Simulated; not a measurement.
Consider the hydrogenolysis of the Si–C bond: `BN[SiH](C)C` + H₂ → `BN[SiH2]C` + CH₄.

Calculated with an electronic-structure code (gas phase, PBE0-D4/def2-TZVP geometries, no zero-point term in ΔE). CCSD(T)/CBS adds triple-zeta CCSD(T) − MP2 to the extrapolated MP2 energy (def2 sets, frozen cores). This one scheme is used for every species. Each species was taken in one conformer, which may not be the lowest.

```csv
species,MP2/CBS(def2) energy (Eh)
`BN[SiH](C)C`,-450.69499
H₂,-1.16771
`BN[SiH2]C`,-411.43294
CH₄,-40.43551
```

Work out ΔE.

ΔE = (-411.43294) + (-40.43551) − (-450.69499) − (-1.16771) = -0.00575 Eh = -15.1 kJ/mol. CCSD(T)/CBS gives -19.9 kJ/mol.

Largest T1 diagnostic among the species: 0.012.

In def2-TZVPP, CCSD(T) changes the Hartree–Fock value by +24.6 kJ/mol (the triples alone add +4.3 kJ/mol) and MP2 changes it by +29.4 kJ/mol. The D4 term adds +11.1 kJ/mol with B3LYP and +6.2 kJ/mol with PBE0; it sums over pairs of atoms, weighted by their polarisabilities, and B3LYP, whose exchange is more repulsive, gets the larger term. Leaving LDA and LC-ωPBE aside and taking each functional with its dispersion term where it has one, the values, not all of them listed here, spread over 15.0 kJ/mol, from B2PLYP to revPBE-D4. LDA lies +9.2 kJ/mol from PBE without D4.

B3LYP here is the variant with VWN-RPA as its local correlation; programs differ in this.

Wall-clock times of runs on species here (2 to 15 atoms): revPBE-D4/def2-TZVPP single point (4 runs), 0.1 to 4.3 s each; PBE0-D4/def2-TZVP vibrational analysis (4 runs), 0.15 s to 3.8 min each. They ran on 2 to 4 threads of Arm Neoverse V2 (where recorded). Some hosts were shared, so the times are rough. The program was a development build.
